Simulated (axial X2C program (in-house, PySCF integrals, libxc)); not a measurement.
# What spin–orbit coupling does to At₂

Computed with an in-house all-electron X2C program for linear molecules (integrals from PySCF). Spin-free means the one-electron spin-free X2C Hamiltonian; two-component (2c) means X2C with spin–orbit coupling and atomic mean-field two-electron Coulomb and Gaunt terms, so the difference of the two also holds small scalar two-electron terms. Basis: At dyall-cv3z [12s14p10d5f1g] (cores contracted in-house); Gaussian nuclei, density fitting, unrestricted open shells. Masses: At 209.987 u.

Spin-free state: M_S = 0, Λ = 0 (closed shell); fragments At + At.

| level | Re (Å) | ωe (cm⁻¹) | De (eV) |
| --- | --- | --- | --- |
| PBE0 | 2.833 | 163.5 | 1.853 |
| HF | 2.840 | 168.8 | 0.471 |
| MP2 | 2.815 | 168.5 | 1.882 |
| CCSD | 2.843 | 161.5 | 1.829 |
| CCSD(T) | 2.852 | 156.0 | n/a |
| PBE | 2.866 | 153.6 | 2.045 |
| B97-3 | 2.851 | 159.1 | 1.695 |
| PW91 | 2.866 | 153.7 | 2.071 |

Correlated methods: 34 electrons correlated (number of frozen shells: At 5 s, 4 p, 2 d, 1 f), 266 virtual spin orbitals or spinors in MP2, 136 natural virtuals in coupled cluster.

Two-component determinant lowest at the distance of the search:

Ω = 0 (closed shell); fragments At + At.

```tsv
level	Re (Å)	ωe (cm⁻¹)	De (eV)
PBE0	2.979	120.6	0.807
HF	2.968	130.8	-0.651
MP2	2.931	131.4	0.728
CCSD	2.976	121.5	0.699
CCSD(T)	2.997	114.4	n/a
PBE	3.039	107.6	1.049
B97-3	3.008	115.2	0.640
PW91	3.040	107.6	1.068
```

Task: From the two tables, how do the constants change at the CCSD(T) level (2c against spin-free)?

Result: At the CCSD(T) level Re rises by 0.145 Å and ωe goes down by 41.6 cm⁻¹.

One determinant describes the state; a PBE0 search over occupations chose it and may have missed a lower one. Closed shells are restricted here (equal orbitals for both partners); the stretched side of such a curve lies too high. De is counted from the lowest determinant-based energies of the atoms at the same level, without counterpoise correction. De is not given where an atomic determinant may have missed its ground term or J level, or where the truncated virtual space spoils (T). Coupled cluster ran in a truncated set of natural virtual spinors; the MP2 energy of the rest was added. (T) has no such correction and the atoms are truncated less, which lowers De at CCSD(T) by a hundredth of an eV or more. The functionals have no current-density term, which raises determinants with orbital currents, atoms included.

Run times: 14 timed runs behind this (inputs of 2 atoms) took 2.7 s to 6.7 min of wall time each (median 5.5 s), on 2 threads of AMD EPYC 9R45 (Zen 5). The hosts were shared, so the times are rough.
